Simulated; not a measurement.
The numbers below are computed, except where a source is named.
The mean radii <r> (bohr) of the occupied orbitals of an atom or ion are listed with their occupations. Code: a radial shooting solver on a logarithmic mesh with Libxc functionals. Model: non-relativistic Kohn-Sham, r2SCAN, spin-polarised, spherical densities, point nucleus; meta-GGA in the generalised Kohn-Sham scheme.

orbital  occ.      <r>
1s up       1  0.01559
1s down     1  0.01559
2s up       1  0.06509
2s down     1  0.06509
2p up       3  0.05486
2p down     3  0.05486
3s up       1   0.1613
3s down     1   0.1613
3p up       3   0.1528
3p down     3   0.1528
3d up       5   0.1322
3d down     5   0.1322
4s up       1   0.3404
4s down     1   0.3404
4p up       3   0.3391
4p down     3   0.3391
4d up       5   0.3336
4d down     5   0.3336
4f up       7   0.3167
4f down     7   0.3167
5s up       1   0.6960
5s down     1   0.6941
5p up       3   0.7224
5p down     3   0.7202
5d up       5   0.7933
5d down     5   0.7912
6s up       1    1.573
6s down     1    1.609
6p up       3    1.773
6p down     3    1.812
5f up       7    1.105
5f down     2    1.137
7s up       1    4.259

Name the element and its charge. Open shells, if any, are filled with parallel spins first.

Answer. Z = 97, berkelium, charge +1: Bk+ in [Rn] 5f9 7s1. The 1s radius gives Z: for a bare nucleus <r> = 1.5/Z, 0.01546 bohr for Z = 97, and screening makes it slightly larger (0.01559 here). The occupations add up to 96, and the charge is Z minus that.

Cost: the calculation behind this took 0.2 s on one thread (processor not recorded).
